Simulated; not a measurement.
Reactions of C$_{2}$H$_{4}$F$_{2}$O$_{2}$Si, SMILES `CC(=O)O[SiH](F)F`.

Program: an electronic-structure code. Geometries: PBE0-D4/def2-TZVP. ΔE: electronic, gas phase. CCSD(T)/CBS adds triple-zeta CCSD(T) − MP2 to the extrapolated MP2 energy (def2 sets, frozen cores). Each species was taken in one conformer, which may not be the lowest.

(1) Order these by ΔE at CCSD(T)/CBS, lowest first. (An estimate is asked.)
A. `CC(=O)O[SiH](F)F` + `C=C[SiH2]O` → `C=C[SiH2]O[SiH](F)F` + `CC(=O)O`
B. `CC(=O)O[SiH](F)F` + `CCC` → `CCCC(C)=O` + `O[SiH](F)F`
C. `CC(=O)O[SiH](F)F` + `C=CCS[SiH3]` → `F[SiH](F)S[SiH3]` + `C=CCOC(C)=O`
D. `CC(=O)O[SiH](F)F` + `CC(=O)F` → `F[SiH](F)F` + `CC(=O)OC(C)=O`

Largest T1 diagnostic: 0.015, for `CC(=O)OC(C)=O`.

## Answers

(1) A (-10.3 kcal/mol), D (-6.9 kcal/mol), B (+5.2 kcal/mol), C (+15.5 kcal/mol).

Wall-clock times of runs on species here: PBE0-D4/def2-TZVP vibrational analysis (9 runs), 36 s to 4 min each. They ran on 2 to 4 threads of various AMD EPYC, Arm Neoverse and Intel Xeon processors (where recorded), plus one NVIDIA H100 GPU for 2 of the runs. Some shared hosts and GPUs; development build.
